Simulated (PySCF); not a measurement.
CH7FOSi3, SMILES O[Si]1(F)[SiH2]C[SiH2]1.

The structure is a stationary point at ωB97X-D3(BJ)/def2-SVP. The geometry has at least one imaginary mode, so it is a saddle point at that level. This is a generated structure with no PubChem entry under its InChIKey; it may be hypothetical. The values are those of a single conformer.

Two levels are set side by side: TDA-PBE/def2-SVPD (PySCF) and TDA-CAM-B3LYP/def2-SVPD (PySCF). Vertical, same geometry. The lowest singlet is HOMO→LUMO 97 % with PBE and HOMO→LUMO 96 % with the other functional; states are paired by order. Differences are taken from unrounded values.

```json
[
 {"quantity": "lowest singlet excitation (eV)", "TDA-CAM-B3LYP": "4.86", "TDA-PBE": "4.38", "TDA-PBE minus TDA-CAM-B3LYP": "-0.47"},
 {"quantity": "lowest triplet excitation (TDA) (eV)", "TDA-CAM-B3LYP": "4.11", "TDA-PBE": "3.69", "TDA-PBE minus TDA-CAM-B3LYP": "-0.42"},
 {"quantity": "first bright state (f over 0.05) (eV)", "TDA-CAM-B3LYP": "5.62", "TDA-PBE": "4.94", "TDA-PBE minus TDA-CAM-B3LYP": "-0.69"},
 {"quantity": "its oscillator strength", "TDA-CAM-B3LYP": "0.09", "TDA-PBE": "0.06", "TDA-PBE minus TDA-CAM-B3LYP": "-0.03"}
]
```

A lower first singlet is the usual sign of a functional without exact exchange. Differences between two approximate levels are no errors against the true value.

Rough cost on one machine, each run with all the roots and properties that it gave: TDA-CAM-B3LYP against TDA-PBE about 5 times.
